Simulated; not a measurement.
Start from `C[O][In]([F])[F]` and change one element to get `C[O][Ga]([F])[F]`.

PBE0-D4/def2-TZVP geometries, multiplicity 1. Each molecule was computed in one conformer, which needn't be the lowest.

Elements past krypton have def2 core potentials. Scalar relativity is left out up to krypton.

```json
{"property": "LUMO energy (PBE0/def2-TZVPP) / eV", "`C[O][In]([F])[F]`": "-2.78"}
{"property": "LUMO energy (PBE/def2-TZVPP) / eV", "`C[O][In]([F])[F]`": "-3.71"}
{"property": "size of the dipole moment (B3LYP/def2-TZVPP) / D", "`C[O][In]([F])[F]`": "2.56"}
{"property": "LUMO energy (B3LYP/def2-TZVPP) / eV", "`C[O][In]([F])[F]`": "-3.16"}
{"property": "zero-point energy (PBE0-D4/def2-TZVP) / kJ/mol", "`C[O][In]([F])[F]`": "117.2"}
{"property": "HOMO–LUMO gap (ωB97M-V/def2-TZVPP) / eV", "`C[O][In]([F])[F]`": "10.11"}
```

Problem. Give the same properties after the change, and the shifts. (Estimate.)

Solution. The program gave:
| property | `C[O][Ga]([F])[F]` | shift |
| --- | --- | --- |
| LUMO energy (PBE0/def2-TZVPP) / eV | -1.68 | 1.10 |
| LUMO energy (PBE/def2-TZVPP) / eV | -2.68 | 1.03 |
| size of the dipole moment (B3LYP/def2-TZVPP) / D | 2.29 | -0.27 |
| LUMO energy (B3LYP/def2-TZVPP) / eV | -2.08 | 1.08 |
| zero-point energy (PBE0-D4/def2-TZVP) / kJ/mol | 120.8 | 3.6 |
| HOMO–LUMO gap (ωB97M-V/def2-TZVPP) / eV | 11.41 | 1.30 |

With PBE0 the HOMO falls by 0.22 eV and the LUMO rises by 1.10 eV, so the gap widens by about 1.32 eV. PBE moves the HOMO by -0.22 eV and ωB97M-V by -0.23 eV. Dipoles are sizes alone; their direction can turn.

B3LYP here is the variant with VWN-RPA as its local correlation; programs differ in this.

Positive LUMOs are unbound, so they and the gaps depend on the basis.

Wall-clock times of runs on species here (8 atoms): PBE0-D4/def2-TZVPP single point (2 runs), 4 to 7 s each; B97M-V/def2-TZVPP single point (2 runs), 13 to 15 s each; wB97M-V/def2-TZVPP single point (2 runs), 15 to 22 s each; PBE0-D4/def2-TZVP relaxation (2 runs), 1.8 to 2 min each; PBE0-D4/def2-TZVP vibrational analysis (2 runs), 2.9 to 5.2 min each. They ran on 4 threads (processor not recorded). The program was a development build.
